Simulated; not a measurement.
Question: Fr V, configuration [Hg] 6p3. Calculated with a radial shooting solver on a logarithmic mesh with Libxc functionals: scalar-relativistic Kohn-Sham, BLYP, spin-polarised, spherical densities, point nucleus; open shells are filled with parallel spins first (spin-orbit coupling, left out, can overturn this in heavy ions). Some entries of the table are withheld. Estimate them.

orbital,occ.,eigenvalue (eV),<1/r> (bohr^-1)
1s up,1,-101470.4,111.6
1s down,1,-101470.3,111.6
2s up,1,-18595.98,26.25
2s down,1,-18595.93,26.25
2p up,3,-15718.37,22.50
2p down,3,-15718.30,22.50
3s up,1,-4617.443,9.709
3s down,1,-4617.382,9.709
3p up,3,-3806.895,8.639
3p down,3,-3806.826,8.639
3d up,5,-3044.756,8.065
3d down,5,-3044.691,8.065
4s up,1,-1147.603,4.212
4s down,1,-1147.499,4.212
4p up,3,-882.4370,3.747
4p down,3,-882.3275,3.747
4d up,5,-595.8146,3.380
4d down,5,-595.6935,3.381
4f up,7,-284.6584,3.019
4f down,7,-284.5271,3.020
5s up,1,-262.1157,1.844
5s down,1,-261.8321,1.844
5p up,3,-183.6953,(1)
5p down,3,-183.4099,(2)
5d up,5,-97.5573,1.277
5d down,5,-97.0480,1.283
6s up,1,-66.6942,0.7715
6s down,1,-64.6490,0.7788
6p up,3,(3),0.6373
6p down,0,(4),0.6346

Answer: 
(1) 5p up <1/r> (bohr^-1): 1.591
(2) 5p down <1/r> (bohr^-1): 1.592
(3) 6p up eigenvalue (eV): -48.1741
(4) 6p down eigenvalue (eV): -45.9474

Timing: the run behind this took 0.32 s of wall time on one thread (processor not recorded).
